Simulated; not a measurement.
Isoelectronic series with 14 electrons, each ion in its NIST ground configuration. Method: scalar-relativistic Kohn-Sham, PBE, spin-polarised, spherical densities, point nucleus; open shells are filled with parallel spins first (spin-orbit coupling, left out, can overturn this in heavy ions); computed with a radial shooting solver on a logarithmic mesh with Libxc functionals. Total energies (hartree) and orbital eigenvalues (eV):

| ion | configuration | E (hartree) | 3p up | 3s down | 3s up | 2p down |
|---|---|---|---|---|---|---|
| Br21+ | [Ne] 3s2 3p2 | -2339.02242 | -893.4223 | -945.5811 | -956.3283 | -2408.394 |
| Zr26+ | [Ne] 3s2 3p2 | -3133.08950 | -1307.667 | -1376.716 | -1389.506 | -3414.877 |
| Rh31+ | [Ne] 3s2 3p2 | -4050.56907 | -1801.028 | -1891.321 | -1906.171 | -4600.229 |
| Sn36+ | [Ne] 3s2 3p2 | -5095.27165 | -2374.648 | -2492.100 | -2509.036 | -5967.235 |
| Cs41+ | [Ne] 3s2 3p2 | -6271.7227 | -3029.870 | -3182.342 | -3201.395 | -7519.122 |
| Nd46+ | [Ne] 3s2 3p2 | -7585.2770 | -3768.244 | -3966.009 | -3987.218 | -9259.557 |
| Tb51+ | [Ne] 3s2 3p2 | -9042.2695 | -4591.523 | -4847.861 | -4871.268 | -11192.66 |
| Yb56+ | [Ne] 3s2 3p2 | -10650.2144 | -5501.681 | -5833.619 | -5859.272 | -13323.03 |
| Re61+ | [Ne] 3s2 3p2 | -12418.0734 | -6500.916 | -6930.193 | -6958.143 | -15655.72 |
| Hg66+ | [Ne] 3s2 3p2 | -14356.6221 | -7591.668 | -8145.983 | -8176.285 | -18196.33 |
| At71+ | [Ne] 3s2 3p2 | -16478.9625 | -8776.634 | -9491.310 | -9524.022 | -20950.95 |
| Th76+ | [Ne] 3s2 3p2 | -18801.2609 | -10058.78 | -10979.03 | -11014.21 | -23926.24 |
| Am81+ | [Ne] 3s2 3p2 | -21343.8434 | -11441.36 | -12625.45 | -12663.14 | -27129.41 |
| Fm86+ | [Ne] 3s2 3p2 | -24132.8913 | -12927.93 | -14451.70 | -14491.95 | -30568.22 |
| Db91+ | [Ne] 3s2 3p2 | -27203.1980 | -14522.35 | -16486.03 | -16528.87 | -34251.00 |
| Ds96+ | [Ne] 3s2 3p2 | -30602.9425 | -16228.80 | -18767.68 | -18813.09 | -38186.51 |

Timing: 16 timed runs behind this needed 0.15 to 5.4 s of wall time each (median 0.16 s), on one thread of Arm Neoverse N1. The hosts were shared with other jobs, which can slow a run.
